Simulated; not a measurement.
# Nudged elastic band run: CH₇BrSi

input.yaml

```yaml
crystal:
  periodic: [false, false, false]
  atoms:
    - { symbol: Si, position_ang: [0.219263, -0.000259, 0.253108] }
    - { symbol: C, position_ang: [0.433247, -0.225074, 2.11444] }
    - { symbol: H, position_ang: [-0.544755, -0.430602, 2.594627] }
    - { symbol: H, position_ang: [1.11276, -1.074317, 2.329782] }
    - { symbol: H, position_ang: [0.862343, 0.686484, 2.576806] }
    - { symbol: H, position_ang: [1.512531, 0.376039, -0.418738] }
    - { symbol: H, position_ang: [-0.768741, 1.114083, -0.02671] }
    - { symbol: H, position_ang: [-0.320111, -1.24616, -0.395105] }
    - { symbol: Br, position_ang: [-3.655232, 0.544969, 1.585987] }
    - { symbol: H, position_ang: [-2.538204, 0.935937, 0.759204] }
basis:
  gaussian: { orbitals: def2-SVP }
hamiltonian:
  xc: pbe
neb:
  order_check: false
  images: 7
  f_tol: 0.05
  max_iterations: 60
  final_atoms:
    - { symbol: Si, position_ang: [-0.74461547, 0.50004827, -0.80481195] }
    - { symbol: C, position_ang: [0.15135822, -0.39237499, 3.01578078] }
    - { symbol: H, position_ang: [0.14637774, -0.25711363, 4.11425962] }
    - { symbol: H, position_ang: [0.30619227, -1.46157391, 2.77697264] }
    - { symbol: H, position_ang: [0.97178621, 0.20631, 2.57762794] }
    - { symbol: H, position_ang: [0.24241219, 1.46637366, -0.21998616] }
    - { symbol: H, position_ang: [-0.85335729, 0.70823169, -2.28674896] }
    - { symbol: H, position_ang: [-0.33158197, -0.91130474, -0.51013625] }
    - { symbol: Br, position_ang: [-2.75788999, 0.87913695, 0.11113232] }
    - { symbol: H, position_ang: [-0.81758091, -0.0566333, 2.59931102] }
  initial_path:
    images:
      - { positions_ang: [[0.219263, -0.000259, 0.253108], [0.433247, -0.225074, 2.11444], [-0.544755, -0.430602, 2.594627], [1.11276, -1.074317, 2.329782], [0.862343, 0.686484, 2.576806], [1.512531, 0.376039, -0.418738], [-0.768741, 1.114083, -0.02671], [-0.320111, -1.24616, -0.395105], [-3.655232, 0.544969, 1.585987], [-2.538204, 0.935937, 0.759204]] }
      - { positions_ang: [[0.15054389, 0.02786857, 0.18540269], [0.33842526, -0.19188506, 2.13336098], [-0.63892278, -0.43636546, 2.5903684], [1.04692018, -1.01061897, 2.36128842], [0.71894883, 0.73831376, 2.59319996], [1.45823787, 0.3279627, -0.45580756], [-0.77258405, 1.16802068, -0.10943758], [-0.4272533, -1.1952147, -0.44112344], [-3.35495966, 0.5179805, 1.42922758], [-2.20625524, 0.73503798, 1.08692155]] }
      - { positions_ang: [[0.08182478, 0.05599615, 0.11769738], [0.24360352, -0.15869612, 2.15228196], [-0.73309057, -0.44212892, 2.58610981], [0.98108036, -0.94692094, 2.39279484], [0.57555466, 0.79014351, 2.60959391], [1.40394475, 0.2798864, -0.49287712], [-0.7764271, 1.22195835, -0.19216517], [-0.5343956, -1.1442694, -0.48714187], [-3.05468731, 0.49099199, 1.27246817], [-1.87430649, 0.53413896, 1.41463909]] }
      - { positions_ang: [[0.01310567, 0.08412372, 0.04999206], [0.14878178, -0.12550717, 2.17120294], [-0.82725835, -0.44789238, 2.58185121], [0.91524054, -0.8832229, 2.42430126], [0.43216049, 0.84197327, 2.62598787], [1.34965162, 0.2318101, -0.52994668], [-0.78027016, 1.27589603, -0.27489275], [-0.6415379, -1.0933241, -0.53316031], [-2.75441497, 0.46400349, 1.11570875], [-1.54235773, 0.33323994, 1.74235664]] }
      - { positions_ang: [[-0.05561344, 0.11225129, -0.01771325], [0.05396004, -0.09231823, 2.19012392], [-0.92142613, -0.45365583, 2.57759262], [0.84940072, -0.81952487, 2.45580768], [0.28876632, 0.89380303, 2.64238183], [1.29535849, 0.1837338, -0.56701624], [-0.78411321, 1.32983371, -0.35762033], [-0.74868019, -1.0423788, -0.57917874], [-2.45414263, 0.43701499, 0.95894933], [-1.21040898, 0.13234092, 2.07007418]] }
      - { positions_ang: [[-0.22786394, 0.20920054, -0.21448793], [0.07830959, -0.16733242, 2.39653814], [-0.65447517, -0.40452028, 2.96175937], [0.7135986, -0.98003713, 2.53609892], [0.4595213, 0.72192977, 2.62619335], [1.03212192, 0.50439377, -0.48025872], [-0.80142423, 1.1744332, -0.83990249], [-0.64440564, -1.00961029, -0.56191812], [-2.53007947, 0.54754548, 0.74699508], [-1.11220196, 0.08509737, 2.20238339]] }
      - { positions_ang: [[-0.40011445, 0.30614978, -0.4112626], [0.10265913, -0.24234661, 2.60295235], [-0.3875242, -0.35538473, 3.34592612], [0.57779649, -1.14054939, 2.61639016], [0.63027627, 0.55005651, 2.61000488], [0.76888534, 0.82505373, -0.3935012], [-0.81873525, 1.0190327, -1.32218464], [-0.54013108, -0.97684177, -0.5446575], [-2.60601631, 0.65807597, 0.53504083], [-1.01399494, 0.03785381, 2.3346926]] }
      - { positions_ang: [[-0.57236496, 0.40309903, -0.60803728], [0.12700868, -0.3173608, 2.80936657], [-0.12057323, -0.30624918, 3.73009287], [0.44199438, -1.30106165, 2.6966814], [0.80103124, 0.37818326, 2.59381641], [0.50564877, 1.14571369, -0.30674368], [-0.83604627, 0.86363219, -1.8044668], [-0.43585653, -0.94407326, -0.52739687], [-2.68195315, 0.76860646, 0.32308657], [-0.91578793, -0.00938974, 2.46700181]] }
      - { positions_ang: [[-0.74461547, 0.50004827, -0.80481195], [0.15135822, -0.39237499, 3.01578078], [0.14637774, -0.25711363, 4.11425962], [0.30619227, -1.46157391, 2.77697264], [0.97178621, 0.20631, 2.57762794], [0.24241219, 1.46637366, -0.21998616], [-0.85335729, 0.70823169, -2.28674896], [-0.33158197, -0.91130474, -0.51013625], [-2.75788999, 0.87913695, 0.11113232], [-0.81758091, -0.0566333, 2.59931102]] }
```

Command:

```bash
$ dft run input.yaml --threads 2 --pin off --max-ram 3072MiB --backend cpu --events-out ev --progress --plain --runs-dir out
```

Output, in part (warnings, iteration lines, the closing report on the highest movable image, with atoms numbered from 0):

```
NEB end point (image 0): max|allowed force component| = 9.091e-3 eV/Å (the criterion of neb.relax_end_points is 1.000e-2)
NEB end point (image 8): max|allowed force component| = 2.509e-2 eV/Å (the criterion of neb.relax_end_points is 1.000e-2)
NEB iter   1: max|band force component| = 1.243e1 eV/Å  barrier→ = 5.6579 eV  barrier← = 6.5339 eV  Δτ_max = 0.2000 Å  (228 SCF iters)
NEB iter   2: max|band force component| = 3.128e0 eV/Å  barrier→ = 2.6071 eV  barrier← = 3.4832 eV  Δτ_max = 0.2000 Å  (222 SCF iters)
NEB iter   3: max|band force component| = 1.651e0 eV/Å  barrier→ = 2.0650 eV  barrier← = 2.9411 eV  Δτ_max = 0.2000 Å  (190 SCF iters)
NEB iter   4: max|band force component| = 1.160e0 eV/Å  barrier→ = 2.0781 eV  barrier← = 2.9542 eV  Δτ_max = 0.2000 Å  (196 SCF iters)
NEB iter   5: max|band force component| = 1.563e0 eV/Å  barrier→ = 1.8412 eV  barrier← = 2.7173 eV  Δτ_max = 0.1063 Å  (191 SCF iters)
NEB iter   6: max|band force component| = 1.108e0 eV/Å  barrier→ = 1.4473 eV  barrier← = 2.3233 eV  Δτ_max = 0.1032 Å  (196 SCF iters)
NEB iter   7: max|band force component| = 1.186e0 eV/Å  barrier→ = 1.3086 eV  barrier← = 2.1847 eV  Δτ_max = 0.0504 Å  (195 SCF iters)
NEB iter   8: max|band force component| = 6.529e-1 eV/Å  barrier→ = 1.4482 eV  barrier← = 2.3242 eV  Δτ_max = 0.0504 Å  (190 SCF iters)
NEB iter   9: max|band force component| = 8.098e-1 eV/Å  barrier→ = 1.5454 eV  barrier← = 2.4215 eV  CI = image 3  Δτ_max = 0.1011 Å  (189 SCF iters)
NEB iter  10: max|band force component| = 5.901e-1 eV/Å  barrier→ = 1.6634 eV  barrier← = 2.5394 eV  CI = image 3  Δτ_max = 0.2000 Å  (188 SCF iters)
NEB iter  11: max|band force component| = 5.741e-1 eV/Å  barrier→ = 1.7072 eV  barrier← = 2.5832 eV  CI = image 3  Δτ_max = 0.1651 Å  (189 SCF iters)
NEB iter  12: max|band force component| = 3.674e-1 eV/Å  barrier→ = 1.6450 eV  barrier← = 2.5211 eV  CI = image 3  Δτ_max = 0.1802 Å  (188 SCF iters)
NEB iter  13: max|band force component| = 4.161e-1 eV/Å  barrier→ = 1.6153 eV  barrier← = 2.4914 eV  CI = image 3  Δτ_max = 0.0903 Å  (186 SCF iters)
NEB iter  14: max|band force component| = 3.063e-1 eV/Å  barrier→ = 1.6176 eV  barrier← = 2.4936 eV  CI = image 3  Δτ_max = 0.0896 Å  (188 SCF iters)
NEB iter  15: max|band force component| = 2.261e-1 eV/Å  barrier→ = 1.6172 eV  barrier← = 2.4932 eV  CI = image 3  Δτ_max = 0.0898 Å  (185 SCF iters)
NEB iter  16: max|band force component| = 2.409e-1 eV/Å  barrier→ = 1.6115 eV  barrier← = 2.4875 eV  CI = image 3  Δτ_max = 0.0897 Å  (188 SCF iters)
NEB iter  17: max|band force component| = 2.008e-1 eV/Å  barrier→ = 1.6090 eV  barrier← = 2.4850 eV  CI = image 3  Δτ_max = 0.1790 Å  (191 SCF iters)
NEB iter  18: max|band force component| = 1.334e-1 eV/Å  barrier→ = 1.6077 eV  barrier← = 2.4837 eV  CI = image 3  Δτ_max = 0.1001 Å  (188 SCF iters)
NEB iter  19: max|band force component| = 1.627e-1 eV/Å  barrier→ = 1.6072 eV  barrier← = 2.4833 eV  CI = image 3  Δτ_max = 0.0503 Å  (186 SCF iters)
NEB iter  20: max|band force component| = 1.341e-1 eV/Å  barrier→ = 1.6065 eV  barrier← = 2.4826 eV  CI = image 3  Δτ_max = 0.0504 Å  (186 SCF iters)
NEB iter  21: max|band force component| = 7.811e-2 eV/Å  barrier→ = 1.6061 eV  barrier← = 2.4822 eV  CI = image 3  Δτ_max = 0.0503 Å  (189 SCF iters)
NEB iter  22: max|band force component| = 4.362e-2 eV/Å  barrier→ = 1.6060 eV  barrier← = 2.4820 eV  CI = image 3  Δτ_max = 0.0000 Å  (372 SCF iters)
Total energy: -79045.14339835 eV, -2904.8554411667 hartree
Atom 0 at    -0.283351     0.170016     0.053798 Å, force     0.000497     0.010003    -0.010934 eV/Å
Atom 1 at     0.020434    -0.048855     2.217266 Å, force    -0.021673    -0.014099     0.006168 eV/Å
Atom 2 at    -0.580005    -0.126185     3.153327 Å, force     0.007334     0.013802    -0.017943 eV/Å
Atom 3 at     0.592526    -0.988617     2.112588 Å, force     0.007866     0.002642    -0.001386 eV/Å
Atom 4 at     0.670534     0.840213     2.302355 Å, force     0.006327     0.003229     0.009698 eV/Å
Atom 5 at     1.235393     0.126101     0.021406 Å, force    -0.002194    -0.000268    -0.000014 eV/Å
Atom 6 at    -0.622327     1.543882    -0.422501 Å, force     0.002802    -0.008977     0.002137 eV/Å
Atom 7 at    -0.704333    -1.068550    -0.664875 Å, force    -0.000643     0.001871     0.000392 eV/Å
Atom 8 at    -2.898309     0.177211     0.914104 Å, force     0.001430     0.001718     0.000319 eV/Å
Atom 9 at    -1.117461     0.055884     1.685933 Å, force    -0.001745    -0.009921     0.011563 eV/Å
Dipole moment:     0.870771    -0.056599     0.258144 e Å
```

It converged. Neighbouring images differ by up to 1.3 eV, so the band resolves the path poorly. A vibrational analysis at the climbing image gives one clearly imaginary mode, 569i cm⁻¹: a first-order saddle point. The orbitals stay closed-shell, which can raise the energy where a bond breaks towards radicals; this wasn't checked here.

Final band (atoms are numbered from 1 in the order of the input):

```tsv
image	path coordinate (Å)	energy (eV)	Si1–C2 (Å)	Br9–H10 (Å)	Si1–Br9 (Å)
0	0.00	0.00	1.89	1.44	4.13
1	1.09	0.07	1.89	1.44	4.02
2	2.18	0.35	1.93	1.46	3.36
3	3.26	1.61	2.20	1.94	2.75
4	4.41	0.28	2.91	2.26	2.34
5	5.56	-0.72	3.58	2.61	2.25
6	6.70	-0.87	4.14	3.17	2.24
7	7.85	-0.87	4.08	3.29	2.24
8	9.00	-0.88	4.02	3.29	2.24
```

The run took 5.2 min on 2 threads of AMD EPYC 7R43 64-Core Processor (Zen 3) (shared host), peak memory 0.15 GiB.
